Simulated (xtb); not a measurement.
Species: BCl, SMILES `[B]Cl` (charge 0, multiplicity 3).

Task: Give a relaxed geometry from GFN2-xTB (xtb 6.7.1).

Result: The end point of this relaxation, for the triplet (an excited state; the ground state of BCl is a singlet).
Cartesian coordinates (Å) in one orientation:
```xyz
2

B      0.841     0.000     0.000
Cl    -0.841     0.000     0.000
```
